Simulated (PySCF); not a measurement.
**$^{29}$Si chemical shifts**

Theoretical values (PySCF 2.14.0 with density-fitted response routines): geometry: GFN2-xTB, NMR shieldings at PBE0/pcSseg-1/GIAO. One computed conformer, no relativistic terms, isolated molecule, rapidly exchanging positions averaged.

Shieldings were converted by a linear fit to measured shifts: $^{29}$Si: δ = 279.94 − 0.822σ (rms 8.9 ppm, 72 shifts, 25.8 ppm with the 6 outliers that the fit left out vs TMS, solution or neat liquid). Occasional misses reach two or three times the rms, and more in compound classes unlike the fitted ones.

Q: Give the $^{29}$Si shifts of `FC(F)(F)[SiH2]C[SiH2]P`, `[SiH3]/C=C(/Cl)S[SiH2]C1CC1`, `N[SiH2]CCF`, `CC(C)(C)O[SiH3]`, `[SiH3][C@H]1CCCNN1[SiH3]`, `C[SiH2][Si@@H](CF)C[SiH3]`.

A: 
```csv
compound,environment,δ (ppm)
[F:1][C:2]([F:3])([F:4])[SiH2:5][CH2:6][SiH2:7][PH2:8],"Si5: silicon bonded to 2 C, 2 H",-43.1
[F:1][C:2]([F:3])([F:4])[SiH2:5][CH2:6][SiH2:7][PH2:8],"Si7: silicon bonded to C, P, 2 H",-47.5
[SiH3:1]/[CH:2]=[C:3](/[Cl:4])[S:5][SiH2:6][CH:7]1[CH2:8][CH2:9]1,"Si6: silicon bonded to C, S, 2 H",-24.4
[SiH3:1]/[CH:2]=[C:3](/[Cl:4])[S:5][SiH2:6][CH:7]1[CH2:8][CH2:9]1,"Si1: silicon bonded to C, 3 H",-78.0
N[SiH2]CCF,"silicon bonded to C, N, 2 H",-33.6
CC(C)(C)O[SiH3],"silicon bonded to O, 3 H",-50.9
[SiH3:1][C@H:2]1[CH2:3][CH2:4][CH2:5][NH:6][N:7]1[SiH3:8],"Si8: silicon bonded to N, 3 H",-54.4
[SiH3:1][C@H:2]1[CH2:3][CH2:4][CH2:5][NH:6][N:7]1[SiH3:8],"Si1: silicon bonded to C, 3 H",-73.5
[CH3:1][SiH2:2][Si@@H:3]([CH2:4][F:5])[CH2:6][SiH3:7],"Si3: silicon bonded to 2 C, Si, H",-43.3
[CH3:1][SiH2:2][Si@@H:3]([CH2:4][F:5])[CH2:6][SiH3:7],"Si7: silicon bonded to C, 3 H",-67.9
[CH3:1][SiH2:2][Si@@H:3]([CH2:4][F:5])[CH2:6][SiH3:7],"Si2: silicon bonded to C, Si, 2 H",-71.6
```

Cost: 6 timed runs behind this (PBE0/pcSseg-1 NMR shielding; inputs of 13 to 22 atoms) took 11 s to 2.6 min of wall time each (median 67 s), on one thread of various Arm Neoverse and Intel Xeon processors (where recorded). Some hosts were shared with other jobs, which can slow a run.
